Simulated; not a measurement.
`C[Se][SiH2]O` + HBr → `CBr` + `O[SiH2][SeH]`  (substitution at a C–Se bond)

Isolated molecules relaxed with PBE0-D4/def2-TZVP; ΔE leaves out vibrations. CBS: MP2 limit from def2 TZ/QZ plus the TZ coupled-cluster correction, frozen cores. Functionals use def2-TZVPP. B3LYP here is the variant with VWN-RPA as its local correlation; programs differ in this. For Br, Se outer-core shells are correlated without core-valence functions, which leaves a few kJ/mol of doubt a bond. Scalar relativity is left out up to krypton. Each species was taken in one conformer, which may not be the lowest.

```tsv
level	ΔE (kcal/mol)
r2SCAN-D4	1.1
B3LYP	-0.2
```

(1) What does CCSD(T)/CBS give? (Estimate.)

Largest T1 diagnostic among the species: 0.010.

Results:

(1) The calculation gave: +1.5 kcal/mol. The listed levels differ from it by -0.4, -1.7 kcal/mol.

In def2-TZVPP, CCSD(T) changes the Hartree–Fock value by +2.4 kcal/mol (the triples alone add +0.3 kcal/mol) and MP2 changes it by +2.9 kcal/mol. The D4 term adds +1.3 kcal/mol with B3LYP and +0.8 kcal/mol with PBE0; it sums over pairs of atoms, weighted by their polarisabilities, and B3LYP, whose exchange is more repulsive, gets the larger term.

CCSD(T)/CBS has its own doubt, a few kJ/mol and more with outer-core shells, so smaller differences from it don't rank the levels.

Wall times of runs on species here (2 to 10 atoms): PBE0-D4/def2-TZVPP single point (4 runs), 0.5 to 2.8 s each; CCSD(T)/def2-TZVPP single point (4 runs), 0.89 s to 2 min each. They ran on 2 to 4 threads of various AMD EPYC and Arm Neoverse processors (where recorded). Some hosts were shared, so the times are rough. The program was a development build.
